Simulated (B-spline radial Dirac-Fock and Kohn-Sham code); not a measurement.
## Kohn-Sham estimates against Dirac-Fock for the levels of Cf⁴⁹⁺

System: the Cf⁴⁹⁺ ion in the configuration [Kr] 4d10 4f3.

The density-functional columns are spherical, spin-unpolarised Dirac-Kohn-Sham results without Breit or QED terms: −ε is minus the orbital energy of the initial state and ΔSCF the difference of two total energies. The reference in the last column comes from multi-electron Dirac-Fock with separately optimised hole states, Breit and Lamb-shift corrections added in first order. All numbers are from a radial B-spline solver, in eV; a selection of levels is shown. The Kohn-Sham columns are given as differences from the reference. For the 1s level of heavy atoms much of the gap between ΔSCF and the reference is the Breit and QED part, -922.5 eV here; for other levels the error of the functional can be larger.

| level | LDA −ε − DF | LDA ΔSCF − DF | Dirac-Fock |
| --- | --- | --- | --- |
| K (1s) | +38.3 | +927.0 | 137273.1 |
| L1 (2s) | -213.3 | -16.3 | 28349.4 |
| L2 (2p1/2) | -126.7 | +125.0 | 27438.7 |
| L3 (2p3/2) | -185.4 | +8.5 | 22235.5 |
| M1 (3s) | -142.6 | -65.2 | 9054.5 |
| M2 (3p1/2) | -114.0 | -31.3 | 8645.5 |
| M3 (3p3/2) | -115.2 | -43.0 | 7398.0 |
| M4 (3d3/2) | -89.1 | -5.5 | 6774.1 |
| M5 (3d5/2) | -92.7 | -12.3 | 6533.2 |
| N1 (4s) | -76.2 | -35.3 | 3891.0 |
| N2 (4p1/2) | -61.6 | -20.2 | 3702.4 |
| N3 (4p3/2) | -62.5 | -24.8 | 3317.6 |
| N4 (4d3/2) | -39.9 | -0.9 | 3023.8 |
| N5 (4d5/2) | -41.0 | -2.9 | 2950.7 |
| N6,7 (4f) | -38.4 | +3.2 | 2603.5 |

Values without a named source are computed, but for edge energies of neutral atoms, which are taken from tables.
